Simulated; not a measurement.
CH8Al2SSi, SMILES `C[SiH2][AlH][S][AlH2]` at its PBE0-D4/def2-TZVP geometry, where that method's forces vanish. Charge 0, multiplicity 1.

```xyz
13

C     0.7988   -1.1885   -1.5140
Si   -0.4830   -1.2606   -0.1362
Al   -1.8340    0.7783    0.1203
S    -1.2448    2.4570    1.4065
Al    0.8602    2.0021    1.7169
H     0.3243   -0.9905   -2.4775
H     1.5305   -0.4022   -1.3215
H     1.3287   -2.1407   -1.5868
H     0.1830   -1.5947    1.1581
H    -1.4254   -2.3866   -0.4201
H    -3.2506    0.9780   -0.5672
H     1.5616    0.8832    0.8438
H     1.6509    2.8652    2.7776
```

**Question.** What forces (eV/Å) does r2SCAN-D4/def2-TZVPP give on these atoms in the Gaussian-basis code of the program? (An estimate is asked.)

**Answer.** Computed: 
```
C1   0.028 -0.006 -0.018
Si2 -0.045 -0.010  0.031
Al3 -0.046 -0.019 -0.027
S4  -0.019  0.040  0.020
Al5  0.058  0.000  0.018
H6   0.022 -0.005  0.012
H7  -0.012 -0.024 -0.022
H8  -0.004  0.019 -0.008
H9  -0.007 -0.007 -0.017
H10  0.017  0.005  0.002
H11  0.023 -0.005  0.009
H12 -0.002  0.034  0.024
H13 -0.013 -0.021 -0.025
```

Wall-clock times of runs on this molecule (13 atoms): PBE0-D4/def2-TZVPP single point, 6 s; r2SCAN-D4/def2-TZVPP single point, 8 s; PBE0-D4/def2-TZVP relaxation, 2.5 min; PBE0-D4/def2-TZVP vibrational analysis, 4.6 min. They ran on 4 threads of Arm Neoverse V1. The hosts were shared, so the times are rough. The program was a development build.
